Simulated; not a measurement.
A made-up structure of CH₃BOS, singlet:

B1  (-0.706, 0.491, -0.188)
C2  (0.667, -0.077, 0.359)
S3  (0.200, -1.540, -0.598)
O4  (-1.158, -0.552, -0.942)
H5  (-1.307, 1.514, -0.068)
H6  (0.729, -0.251, 1.434)
H7  (-2.099, -0.735, -0.790)
(Å)

It is relaxed with PBE-D4/def2-SVP and then PBE0-D4/def2-TZVP. Atoms count as bonded within 1.22 times the sum of their covalent radii (H–H: 0.88 Å). The end point is not checked to be a true minimum.

Task: Does its bonding change? (A judgement: the text doesn't fix the answer.)

Result: The calculation gives: Yes. Formed: none; broken: B1–S3, S3–O4.

Where it ends: The first stage lowers the energy by 4.44 eV in 36 steps. It ends as CH₃BOS ([OH][BH][CH][S]):
```xyz
7
angstrom
B -1.0017 -0.0641 -0.1495
C 0.4106 -0.5238 0.3541
S 0.6386 -1.1653 1.8169
O -1.0658 0.4593 -1.3927
H -1.9744 -0.1744 0.5409
H 1.2718 -0.4053 -0.3102
H -1.9515 0.7250 -1.6532
```

Labels in which every atom is bracketed show which atoms are joined, not bond orders.

For scale, one of the runs: PBE0-D4/def2-TZVP relaxation, 148 basis functions, launched by `dft run in.yaml --threads 2 --pin off --events-out ev --progress --plain --max-ram 4352MiB`. Hardware: 2 CPU threads of an Arm Neoverse V2, shared host. Wall time about 100 s.
